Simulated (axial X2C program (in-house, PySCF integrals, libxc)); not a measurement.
Spin–orbit effects down a group: molecules with H, CCSD(T)

All values come from calculations with an axial X2C code built on PySCF integrals, spin-free (one-electron X2C) or two-component (2c: spin–orbit coupling with atomic mean-field Coulomb and Gaunt terms, which also bring small scalar terms), in Dyall basis sets with cores contracted in-house; open shells are unrestricted.

Basis sets: At dyall-cv3z, Cl dyall-av3z, F dyall-av3z, H dyall-v3z, I dyall-cv3z, Ts dyall-cv3z. Frozen shells (counts by l): HF F 1s, H none, 8 electrons correlated; HCl Cl 2s1p, H none, 8 electrons correlated; HI I 4s3p2d, H none, 8 electrons correlated; HAt At 5s4p3d1f, H none, 8 electrons correlated; TsH Ts 6s5p3d2f, H none, 18 electrons correlated. Coupled cluster in natural virtuals with an MP2 remainder. Where the outer core of a metal is frozen, bonds come out longer and ionisation energies lower. Frozen cores can differ along the series, which adds to the trend.

```json
{"molecule": "HF", "spin-free state": "M_S = 0, Λ = 0", "Re (Å)": "0.921", "ωe (cm⁻¹)": "4111.3", "De (eV)": "6.01", "2c state": "Ω = 0", "Re 2c (Å)": "0.921", "ωe 2c (cm⁻¹)": "4111.3", "De 2c (eV)": "5.99"}
{"molecule": "HCl", "spin-free state": "?", "Re (Å)": "?", "ωe (cm⁻¹)": "?", "De (eV)": "?", "2c state": "?", "Re 2c (Å)": "?", "ωe 2c (cm⁻¹)": "?", "De 2c (eV)": "?"}
{"molecule": "HI", "spin-free state": "M_S = 0, Λ = 0", "Re (Å)": "1.612", "ωe (cm⁻¹)": "2322.5", "De (eV)": "3.39", "2c state": "Ω = 0", "Re 2c (Å)": "1.615", "ωe 2c (cm⁻¹)": "2301.7", "De 2c (eV)": "3.11"}
{"molecule": "HAt", "spin-free state": "M_S = 0, Λ = 0", "Re (Å)": "1.702", "ωe (cm⁻¹)": "2147.3", "De (eV)": "3.07", "2c state": "Ω = 0", "Re 2c (Å)": "1.732", "ωe 2c (cm⁻¹)": "1980.9", "De 2c (eV)": "2.38"}
{"molecule": "TsH", "spin-free state": "M_S = 0, Λ = 0", "Re (Å)": "1.803", "ωe (cm⁻¹)": "1991.1", "De (eV)": "2.85", "2c state": "Ω = 0", "Re 2c (Å)": "1.962", "ωe 2c (cm⁻¹)": "1506.5", "De 2c (eV)": "1.83"}
```

Question: Estimate the 2c Re and ωe of HCl as the mean of its neighbours in the table.

Answer: Re ≈ 1.268 Å, ωe ≈ 3206.5 cm⁻¹. The CCSD(T) runs give the row below, so the estimate misses by -0.011 Å and 216.5 cm⁻¹.

| molecule | spin-free state | Re (Å) | ωe (cm⁻¹) | De (eV) | 2c state | Re 2c (Å) | ωe 2c (cm⁻¹) | De 2c (eV) |
| --- | --- | --- | --- | --- | --- | --- | --- | --- |
| HCl | M_S = 0, Λ = 0 | 1.279 | 2990.8 | 4.54 | Ω = 0 | 1.279 | 2990.0 | 4.50 |

Each entry is the lowest single determinant of a limited PBE0 search at one distance. De goes to single-determinant-based atoms at the same level (for ions the charge split of lowest energy) and is withheld (n/a) where an atom does not fit its ground term or J level. Main or longest-lived isotopes.

Run times: 10 timed runs behind this (inputs of 2 atoms) took 7 s to 3 min of wall time each (median 11 s), on one thread of various Arm Neoverse and Intel Xeon processors (where recorded). Some hosts were shared with other jobs, which can slow a run.
